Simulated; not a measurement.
Problem. Spin polarisation of the 4f13 shell in Tm+. Start: [Xe] 4f(up 6.5, down 6.5) 6s(up 0.5, down 0.5); electrons of 4f are moved from spin down to spin up, other shells keep equal spins. All-electron calculation, non-relativistic Kohn-Sham, TPSS, spin-polarised, spherical densities, point nucleus; meta-GGA in the generalised Kohn-Sham scheme. Program: a radial shooting solver on a logarithmic mesh with Libxc functionals. Estimate the energy gained and the exchange splitting at a moment of 1 Bohr magnetons.

Solution. At moment 1 the spin-polarisation energy is -0.211 eV and the 4f exchange splitting 0.844 eV, that is 0.844 eV per Bohr magneton; E = -I m^2/4 would give I = 0.844 eV.

Of two timed runs behind this, the shorter took 0.37 s of wall time and the longer 0.38 s, on one thread (processor not recorded).
